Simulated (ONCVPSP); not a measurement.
Pseudopotential generation for rhodium (Rh): ONCV, LDA (Perdew-Wang 92), scalar-relativistic.

```json
{
  "Element": "rhodium (Rh)",
  "Generator": "ONCVPSP 4.0.1",
  "Type": "optimised norm-conserving Vanderbilt (ONCV)",
  "Functional": "LDA (Perdew-Wang 92)",
  "Relativity": "scalar-relativistic",
  "Frozen core": "[Ar] 3d10",
  "Valence charge": "17",
  "Reference configuration": "4s2 4p6 4d8.5 5s0.5",
  "Partial waves": "4s+5s: rc 1.50 bohr, ncon 4, nbas 8, qcut 8.2 1/bohr, 2 projectors; 4p: rc 1.40 bohr, ncon 4, nbas 7, qcut 9.2 1/bohr, 2 projectors, debl 3.2 Ha; 4d: rc 2.20 bohr, ncon 3, nbas 7, qcut 6.9 1/bohr, 3 projectors, debl 3 Ha",
  "Local potential": "polynomial inside 0.90 bohr (lpopt 3, dvloc0 0 Ha)",
  "Core correction": "polynomial model core, fcfact 0.7"
}
```

Question: Estimate the cutoffs (Ha) at which the residual kinetic energy of the hardest occupied pseudo-wave falls to 1 and 0.1 mHa per electron.

Answer: 30 Ha and 36 Ha.

Question: Does the potential have ghost states?

Answer: No bound ghost flagged; GHOST(+) flagged for s at 200.2 eV.

Question: Which valence shell sets the plane-wave cutoff?

Answer: 4p: 30 Ha for 1 mHa per electron, against 25 Ha for 4s.

Question: Tests: 4s2 4p6 4d8 5s1; 4s2 4p6 4d8 5s0; 4s2 4p6 4d7 5s0; 4s2 4p6 4d7 5s2. Which has the largest error in its energy relative to the reference configuration, and how large is it?

Answer: 4s2 4p6 4d7 5s2, with +38 meV (all-electron minus pseudo) on +2.98 eV.

Run time: the ONCVPSP run behind this took 4.3 s of wall time on one thread (processor not recorded).
